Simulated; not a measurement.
Neutral actinium, configuration [Rn] 6d(up 1, down 0) 7s2. Method: scalar-relativistic Kohn-Sham, LDA (Slater exchange, Perdew-Wang correlation), spin-polarised, spherical densities, finite nucleus; Fermi nuclear charge, rms radius 5.6697 fm; computed with a radial shooting solver on a logarithmic mesh with Libxc functionals.

Unscreened Slater integrals over Kohn-Sham orbitals (eV). They are taken over the spin-up orbitals.

integral,value
"F0(6d,6d)",7.0573
"F2(6d,6d)",3.6052
"F4(6d,6d)",2.3515
"F0(6d,7s)",6.2206
"G2(6d,7s)",2.5604
"F0(6d,6p)",8.6223
"F2(6d,6p)",3.7083
"G1(6d,6p)",3.7468
"G3(6d,6p)",2.3332
"F0(6d,6s)",8.9292
"G2(6d,6s)",1.6850
"F0(7s,7s)",5.7383
"F0(7s,6p)",7.0547
"G1(7s,6p)",0.68922
"F0(7s,6s)",7.2156
"G0(7s,6s)",0.28484
"F0(6p,6p)",12.385
"F2(6p,6p)",6.7486
"F0(6p,6s)",13.556
"G1(6p,6s)",8.4435
"F0(6s,6s)",15.299

Derived for the open shells (J is the average intra-shell exchange parameter used in DFT+U). 6d: Racah B = F2/49 - 5 F4/441 = 0.04692 eV, C = 35 F4/441 = 0.1866 eV, C/B = 3.98, F4/F2 = 0.652, J = (F2 + F4)/14 = 0.4255 eV.

Timing: the calculation behind this took 0.38 s of wall time on one thread (processor not recorded).
